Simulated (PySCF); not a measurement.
**Assigning NMR signals**

Atom-mapped SMILES (the numbers label the heavy atoms): `[NH2:1][Si:2]([SiH3:3])([SiH3:4])[CH2:5][SiH3:6]`. Hydrogens are named by the atom that carries them.

Theory: shieldings: GIAO PBE0/pcSseg-1, geometry from GFN2-xTB, in PySCF 2.14 (isolated molecule, fast rotation and ring inversion assumed for equivalent nuclei, a single conformation, non-relativistic Hamiltonian).

Referencing at the same level of theory: TMS for 1H (σ = 31.72 ppm).

Task: Assign these signals to the numbered atoms. 1H NMR (400 MHz, computed): δ 3.96 (t, 3H), 3.39 (s, 6H), 0.44 (q, 2H), -0.21 (br s, 2H).

Result: 
| δ (ppm) | atoms | environment | reason |
| --- | --- | --- | --- |
| 3.96 | H(Si6) | hydrogen on a silicon bonded to C | – |
| 3.39 | H(Si3)/H(Si4) | hydrogen on a silicon bonded to Si | – |
| 0.44 | H(C5) | hydrogen on an sp3 CH2 bonded to 2 Si | an electropositive neighbour shields it, as in TMS itself |
| -0.21 | H(N1) | hydrogen on a nitrogen bonded to Si | labile proton, position sensitive to the medium |

The OH or NH signal is concentration- and solvent-dependent in practice; the value given is the gas-phase one. Multiplicities follow the n + 1 count of equivalent neighbours, as no J values were calculated; m marks all less simple cases, F and P coupling included.

Timing: the PBE0/pcSseg-1 NMR shielding run behind this (19 atoms in its input) took 36 s of wall time on one thread of Arm Neoverse V1, with a peak memory of 0.89 GiB. The host was shared with other jobs, which can slow a run.
